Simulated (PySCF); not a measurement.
## Magnetisability: SMILES c1c(C)nnnc1C#N, C5H4N4

Molfile (atoms numbered from 1):
```
C5H4N4
     RDKit          3D

 13 13  0  0  0  0  0  0  0  0999 V2000
   -2.1417    0.1774    0.2879 C   0  0  0  0  0  0  0  0  0  0  0  0
   -0.7570   -0.2904    0.0145 C   0  0  0  0  0  0  0  0  0  0  0  0
    0.3522    0.5549    0.0966 C   0  0  0  0  0  0  0  0  0  0  0  0
    1.5761   -0.0431   -0.1923 C   0  0  0  0  0  0  0  0  0  0  0  0
    2.7828    0.7078   -0.1458 C   0  0  0  0  0  0  0  0  0  0  0  0
    3.7277    1.3517   -0.0970 N   0  0  0  0  0  0  0  0  0  0  0  0
    1.6480   -1.3409   -0.5228 N   0  0  0  0  0  0  0  0  0  0  0  0
    0.5806   -2.0456   -0.5741 N   0  0  0  0  0  0  0  0  0  0  0  0
   -0.5909   -1.5688   -0.3213 N   0  0  0  0  0  0  0  0  0  0  0  0
   -2.2129    0.5645    1.3033 H   0  0  0  0  0  0  0  0  0  0  0  0
   -2.8363   -0.6478    0.1632 H   0  0  0  0  0  0  0  0  0  0  0  0
   -2.4049    0.9835   -0.3955 H   0  0  0  0  0  0  0  0  0  0  0  0
    0.2719    1.5973    0.3656 H   0  0  0  0  0  0  0  0  0  0  0  0
  1  2  1  0
  2  3  1  0
  3  4  2  0
  4  5  1  0
  5  6  3  0
  4  7  1  0
  7  8  2  0
  8  9  1  0
  9  2  2  0
  1 10  1  0
  1 11  1  0
  1 12  1  0
  3 13  1  0
M  END
```

The calculation used GIAO BHandHLYP/pcSseg-1 magnetisability, rotational g tensor and spin-rotation constants, non-relativistic, gas phase in PySCF 2.14.0. Geometry: GFN2-xTB.

(1) How diamagnetic is it, and how anisotropic?

(2) Split it along the inertial axes a, b, c into diamagnetic and paramagnetic parts about the centre of mass, with the quadrupole moment.

(3) And the rotational g tensor?

Answers

(1) Isotropic -998 × 10⁻³⁰ J/T², or -60.1 × 10⁻⁶ cm³/mol; principal values -1657, -684, -653 × 10⁻³⁰ J/T², anisotropy 989 × 10⁻³⁰ J/T² (root of half the summed squared differences of the principal values). The susceptibility is in cgs units.

(2) 
```tsv
axis	χ (10⁻⁶ cm³/mol)	diamagnetic (10⁻⁶ cm³/mol)	paramagnetic (10⁻⁶ cm³/mol)	summed x² of all electrons (Å²)	quadrupole Θ (D Å)
a	-41.0	-404.2	363.2	230.1	-10.52
b	-39.5	-1027.2	987.7	83.2	+1.86
c	-99.8	-1329.1	1229.3	12.1	+8.66
```
Anisotropies 2χaa − χbb − χcc = +57.3 and 2χbb − χaa − χcc = +61.8 × 10⁻⁶ cm³/mol. Θ is traceless in Buckingham's convention.

(3) 
```
axis  rotational constant (GHz)        g  nuclear part  electronic part
   a                     3.8156  -0.0935        0.5575          -0.6511
   b                     1.2340  -0.0353        0.5373          -0.5726
   c                     0.9378  -0.0021        0.5396          -0.5416
```
Asymmetric top; isotopes 12C, 1H, 14N; no vibrational averaging.

The PySCF run behind this (13 atoms in its input) took 19 s (wall time) on one thread of Arm Neoverse V2, with a peak memory of 0.83 GiB. The host was shared with other jobs, which can slow a run.
